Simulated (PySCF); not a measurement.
B(F)(OH)2(NH3) (BFH5NO2), SMILES N.OB(O)F (of its parts, which are bonded in the computed structure), neutral, multiplicity 1.

Geometry: B3LYP-D3(BJ)/def2-SVP. The structure was generated by enumeration; whether it is a known compound was not checked. One conformer was computed; it need not be the lowest.

The numbers are results of TDDFT-CAM-B3LYP/def2-SVPD (PySCF 2.14.0), not measurements.

Vertical excitations. Isolated molecule, no solvent.

```csv
state,energy (eV),λ (nm),f,main pairs
S1,7.19,172,0.059,HOMO→LUMO 90 %
S2,7.45,166,0.014,HOMO−1→LUMO 84 %
S3,8.29,150,0.026,"HOMO→LUMO+1 53 %, HOMO−2→LUMO 19 %"
S4,8.37,148,0.021,"HOMO−2→LUMO 57 %, HOMO→LUMO+1 17 %"
S5,8.48,146,0.002,"HOMO−1→LUMO+1 32 %, HOMO→LUMO+2 24 %, HOMO−2→LUMO 12 %, HOMO−1→LUMO 8 %"
S6,8.80,141,0.037,"HOMO−3→LUMO 27 %, HOMO−1→LUMO+1 26 %, HOMO−1→LUMO+2 20 %, HOMO→LUMO+2 8 %"
S7,9.09,136,0.060,"HOMO−4→LUMO 67 %, HOMO−1→LUMO+1 12 %"
S8,9.14,136,0.013,"HOMO−3→LUMO 44 %, HOMO→LUMO+2 23 %, HOMO−4→LUMO 9 %"
S9,9.25,134,0.003,"HOMO−1→LUMO+2 45 %, HOMO→LUMO+2 16 %, HOMO→LUMO+1 10 %, HOMO−3→LUMO 7 %"
S10,9.36,133,0.004,HOMO→LUMO+3 73 %
T1,7.00,177,0,HOMO→LUMO 82 %
T2,7.26,171,0,HOMO−1→LUMO 73 %
T3,8.04,154,0,"HOMO→LUMO+1 55 %, HOMO−2→LUMO 11 %"
T4,8.18,152,0,"HOMO−2→LUMO 44 %, HOMO→LUMO+2 13 %, HOMO−1→LUMO 7 %, HOMO−1→LUMO+1 7 %"
```
Triplets are in the Tamm–Dancoff approximation, which puts them higher than full response would, so one can lie above its singlet here.
